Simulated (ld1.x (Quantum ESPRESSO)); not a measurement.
## Cutoff test, iron (Fe), PAW

```json
{
 "Element": "iron",
 "Generator": "ld1.x (Quantum ESPRESSO) 7.5",
 "Type": "PAW",
 "Functional": "LDA (PZ)",
 "Relativity": "scalar-relativistic",
 "Frozen core": "[Ar]",
 "Valence charge": "8",
 "Reference configuration": "3d6 4s2 4p0",
 "Partial waves": "4s (bound): rcut 2.15, rcutus 2.50 bohr; 4s channel at 0.9 Ry: rcut 2.15, rcutus 2.50 bohr; 4p (bound, empty): rcut 2.75, rcutus 3.45 bohr; 4p channel at 0.25 Ry: rcut 2.75, rcutus 3.45 bohr; 3d (bound): rcut 0.85, rcutus 1.05 bohr; 3d channel at 3.15 Ry: rcut 0.85, rcutus 1.05 bohr",
 "Local potential": "all-electron potential smoothed inside 1.30 bohr (lloc = -2)",
 "Core correction": "Bessel-smoothed model core inside 0.85 bohr",
 "Augmentation charge": "BESSEL, radius 0.85 bohr"
}
```

The pseudo-atom Hamiltonian at the reference potential is diagonalised in spherical Bessel functions j_l(qr) that vanish at 20 bohr, with q² up to the cutoff. All-electron valence levels (Ry): 4s -0.4034, 4p -0.1055, 3d -0.5696.

Task: How do the lowest levels (Ry) of each channel move with the cutoff, and are there ghosts?

Result:

```
cutoff (Ry)     s #1     p #1    p #2     d #1    d #2    f #1    f #2  Σ f·Δε (mRy)
          8  -0.4034  -0.1055  0.0483   0.0590  0.1331  0.1126  0.2383        3772.5
         12  -0.4034  -0.1055  0.0483   0.0583  0.1301  0.1126  0.2383        3768.3
         21  -0.4034  -0.1055  0.0483   0.0560  0.1202  0.1126  0.2383        3754.0
         30  -0.4034  -0.1055  0.0483   0.0460  0.0955  0.1126  0.2383        3694.2
         45  -0.4034  -0.1055  0.0483  -0.2102  0.0647  0.1126  0.2383        2157.3
         55  -0.4034  -0.1055  0.0483  -0.4143  0.0632  0.1126  0.2383         932.2
         70  -0.4034  -0.1055  0.0483  -0.5351  0.0627  0.1126  0.2383         207.9
        100  -0.4034  -0.1055  0.0483  -0.5685  0.0626  0.1126  0.2383           7.4
        120  -0.4034  -0.1055  0.0483  -0.5687  0.0626  0.1126  0.2383           6.1
        180  -0.4034  -0.1055  0.0483  -0.5696  0.0625  0.1126  0.2383           0.7
        230  -0.4034  -0.1055  0.0483  -0.5696  0.0625  0.1126  0.2383           0.4
        400  -0.4034  -0.1055  0.0483  -0.5697  0.0625  0.1126  0.2383           0.0
```

Result: no extra level below or beside the all-electron valence levels (s, p, d, f tested); 10 mRy is reached at 100 Ry and 1 mRy at 180 Ry.

Its largest configuration-test error is -1607 meV.

The calculation behind this needed 1.7 s (wall time) on one thread (processor not recorded).
